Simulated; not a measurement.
Basis sets compared for [CrO(cat)2]- (C12H8CrO5⁻). Charge -1, multiplicity 2. Geometry PBE-D4/def2-SVP. The program on 2 threads of AMD EPYC 7R13 on a shared host and a share (18 GiB) of an NVIDIA H100 80GB HBM3; times are rough, and most runs start from earlier orbitals.

```xyz
26

Cr    0.156    0.203    1.043
O     0.382    0.497    2.566
O    -1.691    0.354    0.711
C    -2.339   -0.816    0.693
C    -3.728   -0.985    0.577
C    -4.258   -2.292    0.559
C    -3.413   -3.410    0.651
C    -2.016   -3.249    0.762
C    -1.480   -1.952    0.786
O    -0.182   -1.642    0.875
H    -4.373   -0.096    0.501
H    -5.348   -2.434    0.472
H    -3.842   -4.425    0.634
H    -1.335   -4.112    0.830
O     1.840   -0.160    0.284
C     2.392    0.884   -0.345
C     3.678    0.920   -0.906
C     4.110    2.099   -1.549
C     3.265    3.218   -1.639
C     1.966    3.186   -1.088
C     1.533    2.020   -0.436
O     0.332    1.837    0.124
H     4.324    0.032   -0.826
H     5.121    2.139   -1.985
H     3.617    4.131   -2.146
H     1.289    4.051   -1.149
```

Single mean-field runs in def2-TZVP are fitted with def2-universal-jkfit.

| level | functions | energy (Eh) | HOMO (eV) | LUMO (eV) | wall time |
| --- | --- | --- | --- | --- | --- |
| PBE-D4/def2-SVP | 309 | -1881.0567 | -1.17 | -0.08 | 11 s |
| PBE0-D4/def2-SVP | 309 | -1881.0071 | -2.19 | 0.69 | 9 s |

Task: Estimate the rows for PBE-D4/def2-TZVP (with forces), PBE0-D4/def2-TZVP (with forces).

Result: 
```csv
level,functions,energy (Eh),HOMO (eV),LUMO (eV),wall time
PBE-D4/def2-TZVP (with forces),620,-1882.1404,-1.34,-0.14,14 s
PBE0-D4/def2-TZVP (with forces),620,-1882.0905,-2.29,0.69,12 s
```
